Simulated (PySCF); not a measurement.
A mixed set of molecules. The calculation used TDDFT CAM-B3LYP/def2-SVPD, vertical, gas phase, core orbitals frozen in the response (PySCF 2.14.0, density-fitted response routines). Geometries: GFN2-xTB; one conformer of each isolated species. Triplets are in the Tamm–Dancoff approximation. 'Strongest' means the level of largest summed f among the lowest 8 singlets; it needn't be the same kind of state in each. Ions are computed without counter-ions or solvent.

Question: Rank by computed LUMO energy, lowest first.
A. `CCF` (C2H5F)
B. `Fc1cccc(N=C)c1F` (C7H5F2N)
C. `C#C[C@H](F)[Si+](C)C` ([C5H8FSi]+)
D. `CC#C[SiH]1CCC1` (C6H10Si)
E. `C#C[C@@H]1[C@H](C#N)[C@H]1C(F)F` (C7H5F2N)

Answer: C (-6.90 eV), B (-0.37 eV), E (0.82 eV), D (0.94 eV), A (1.41 eV).

| SMILES | LUMO (eV) | gap (eV) | S1 (eV) | f (strongest) | strongest (eV) | T1 (eV) | S1 mainly |
| --- | --- | --- | --- | --- | --- | --- | --- |
| C#C[C@H](F)[Si+](C)C | -6.90 | 6.68 | 3.65 | 0.06 | 6.80 | 3.28 | H→L (93%) |
| C=Nc1cccc(F)c1F | -0.37 | 7.76 | 4.22 | 0.46 | 6.88 | 3.35 | H→L (76%) |
| C#C[C@@H]1[C@H](C#N)[C@H]1C(F)F | 0.82 | 10.36 | 6.41 | 0.06 | 8.03 | 5.30 | H→L+1 (30%) |
| CC#C[SiH]1CCC1 | 0.94 | 9.57 | 5.84 | 0.20 | 7.18 | 4.96 | H-1→L (72%) |
| CCF | 1.41 | 12.37 | 9.03 | 0.13 | 10.70 | 8.75 | H→L (89%) |

H and L stand for HOMO and LUMO.

- `C#C[C@H](F)[Si+](C)C`: Löwdin shares by element: HOMO carbon 82% or more, silicon 5%; LUMO silicon 52%, carbon 32% or more (atoms not listed hold the other 16%).
- `C=Nc1cccc(F)c1F`: Löwdin shares by element: HOMO carbon 40% or more, nitrogen 26% (atoms not listed hold the other 34%); LUMO carbon 45% or more, nitrogen 21% (atoms not listed hold the other 34%).
- `C#C[C@@H]1[C@H](C#N)[C@H]1C(F)F`: Löwdin shares by element: HOMO carbon 83% or more (atoms not listed hold the other 17%); LUMO carbon 31% or more, nitrogen 10% (atoms not listed hold the other 58%).
- `CC#C[SiH]1CCC1`: Löwdin shares by element: HOMO carbon 72% or more (atoms not listed hold the other 28%); LUMO carbon 39% or more, silicon 25% (atoms not listed hold the other 36%).
- `CCF`: Löwdin shares by element: HOMO fluorine 34%, carbon 25% or more, hydrogen 23% or more (atoms not listed hold the other 18%); LUMO carbon 55%, hydrogen 20% or more (atoms not listed hold the other 25%).

Timing: 5 timed runs behind this (TDDFT CAM-B3LYP/def2-SVPD; inputs of 8 to 17 atoms) took 5.3 s to 3.5 min of wall time each (median 39 s), on one thread of Arm Neoverse V1 or Intel Xeon at 2.5 GHz (where recorded). Some hosts were shared with other jobs.
